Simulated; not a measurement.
The gradient vanishes at this geometry of B(OH)2.

```xyz
5

B      0.1538     0.0000    -0.5908
O      1.3636     0.0000     0.0099
H      1.3155     0.0000     0.9891
O     -1.0308     0.0000     0.0904
H     -1.8021     0.0000    -0.4984
```
Charge 0, spin multiplicity 2.

Problem. Is this stationary point a minimum or a saddle point for PBE/def2-TZVP, unrestricted? Give the evidence from the Hessian.

Solution. Minimum. Modes (cm⁻¹): 433, 441, 554, 924, 934, 1165 (the lowest ones). At this point <S²> = 0.75.
